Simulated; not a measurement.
Harmonic frequencies (cm⁻¹) at PBE0-D4/def2-TZVP from the program: 72, 149, 257, 356, 499, 561, 684, 734, 820, 933, 1008, 1023, 1040, 1288, 1441, 1667, 2234, 2246, 3134, 3155, 3218.

Each molecule was computed in one conformer, which needn't be the lowest.

Task: Which molecule is it?
A. `[SiH3][S][AlH][SH]`
B. `BC1=C(C)S1`
C. `OCC1=CB1`
D. `C=C[SiH2]I`

Result: D.

Wall-clock times of runs on species here: PBE0-D4/def2-TZVP vibrational analysis (4 runs), 1.8 to 3.8 min each. They ran on 2 to 4 threads of Arm Neoverse V1 or Intel Xeon Platinum 8375C (where recorded). Some shared hosts; development build.
